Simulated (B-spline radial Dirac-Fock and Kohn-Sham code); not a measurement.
Ionisation of each subshell: Fm¹⁷⁺

System: the Fm¹⁷⁺ ion, [Xe] 4f14 5d10 5f3 6s2; nuclear rms radius 5.8852 fm (A = 257).

Calculated with a radial B-spline solver, using relaxed Dirac-Fock hole states (ΔSCF) with Breit and QED corrections and a finite nucleus. The model has no electron correlation. Energies are counted from the vacuum level.

All terms are in eV, carry their sign (relaxation lowers the binding energy) and add up to the binding energy; ⟨r⟩ is the mean radius of the orbital in the initial state.

```tsv
subshell	−ε (Koopmans)	relaxation	Breit	QED	binding energy	⟨r⟩ (bohr)
K (1s)	143388.9	-105.32	-645.24	-346.15	142292.2	0.012
L1 (2s)	28162.6	-59.78	-83.96	-60.61	27958.2	0.049
L2 (2p1/2)	27227.3	-66.35	-139.25	-7.45	27014.2	0.040
L3 (2p3/2)	21375.8	-58.31	-68.97	-8.49	21240.0	0.051
M1 (3s)	7652.3	-31.12	-17.32	-14.17	7589.7	0.129
M2 (3p1/2)	7223.8	-32.97	-28.98	-2.17	7159.7	0.121
M3 (3p3/2)	5833.9	-28.63	-13.46	-2.36	5789.4	0.141
M4 (3d3/2)	5173.2	-32.64	-12.43	0.93	5129.0	0.121
M5 (3d5/2)	4908.0	-31.28	-8.28	0.30	4868.8	0.127
N1 (4s)	2348.3	-11.91	-4.27	-3.88	2328.2	0.279
N2 (4p1/2)	2148.4	-12.19	-7.23	-0.50	2128.5	0.276
N3 (4p3/2)	1765.7	-10.08	-2.90	-0.57	1752.1	0.313
N4 (4d3/2)	1452.3	-10.53	-2.33	0.29	1439.7	0.307
N5 (4d5/2)	1383.9	-9.94	-1.29	0.13	1372.8	0.318
N6 (4f5/2)	970.5	-11.11	-0.31	0.29	959.3	0.301
N7 (4f7/2)	951.7	-10.80	0.16	0.22	941.3	0.306
O1 (5s)	817.9	-2.88	-1.13	-1.05	812.8	0.564
O2 (5p1/2)	731.5	-2.79	-1.83	-0.10	726.8	0.580
O3 (5p3/2)	629.1	-2.08	-0.67	-0.13	626.2	0.649
O4 (5d3/2)	497.3	-1.85	-0.44	0.09	495.1	0.692
O5 (5d5/2)	481.0	-1.67	-0.21	0.05	479.2	0.714
O6,7 (5f)	333.1	-1.09	0.08	0.06	332.2	0.827
P1 (6s)	358.6	-0.43	-0.36	-0.33	357.4	1.065
```

For the deepest level, K (1s), the Breit terms make up -0.453 % of the binding energy, QED -0.243 % and orbital relaxation -0.074 %.

Spin-orbit splittings: 2p 5774.2 eV, 3p 1370.2 eV, 3d 260.3 eV, 4p 376.3 eV, 4d 66.93 eV, 4f 18.05 eV, 5p 100.6 eV, 5d 15.91 eV.

Going to the tabulated ground configuration of the next ion removes an electron from O6,7 (5f), computed at 332.2 eV. NIST lists 351 ± 17 eV as the ionisation energy of this species (theoretical), +18.81 eV from the computed value. Where a p, d or f shell is open in either ion the computed value averages over both j values and all terms, while the table refers to the lowest levels; that difference holds spin-orbit splitting (largest in heavy or highly charged ions), term energies where several electrons share open shells, and correlation, and it can reach 10 % or more.
